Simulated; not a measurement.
C3H7, charge +1, singlet, at a GFN2-xTB geometry (a state made from the parent by changing its charge). Base run: B3LYP/3-21G.

Here is a job for the program.
Input:
```yaml
crystal:
  periodic: [false, false, false]
  atoms:
    - {symbol: C, position_ang: [1.24701992, 0.22197963, 0.19072894]}
    - {symbol: C, position_ang: [0.03215475, -0.27921982, -0.35640899]}
    - {symbol: C, position_ang: [-1.27506950, 0.02159251, 0.12017772]}
    - {symbol: H, position_ang: [1.91425546, -0.61745011, 0.44033137]}
    - {symbol: H, position_ang: [1.12260656, 0.88662236, 1.04259355]}
    - {symbol: H, position_ang: [1.83835994, 0.70493350, -0.60250462]}
    - {symbol: H, position_ang: [0.10928443, -0.94898519, -1.21132822]}
    - {symbol: H, position_ang: [-1.81431902, -0.91369587, 0.33603075]}
    - {symbol: H, position_ang: [-1.89021454, 0.40868774, -0.70680523]}
    - {symbol: H, position_ang: [-1.30460378, 0.69377365, 0.97469641]}
basis:
  gaussian:
    orbitals: 3-21G.json
hamiltonian:
  xc: b3lyp
total_charge: 1
```
The basis file holds 3-21G in the JSON format of the Basis Set Exchange.

The base run was repeated with changes; each row names its change, and settings that it needs were set with it.

```tsv
change	E (Eh)
base	-117.56606
functional = B97M-V	-117.56542
functional = blyp	-117.48881
functional = b3lyp; dispersion = d3bjatm	-117.57491
functional = lc_wpbe	-117.47441
functional = wB97X-V	-117.51730
functional = SVWN5	-116.42511
functional = B2PLYP	-117.36088
functional = pbe0; dispersion = d3bj	-117.41344
functional = BHLYP	-117.47852
functional = hse06	-117.40167
functional = cam_b3lyp	-117.47977
functional = b3lyp5	-117.47856
```

Absolute energies of different levels of theory aren't comparable as measures of quality.
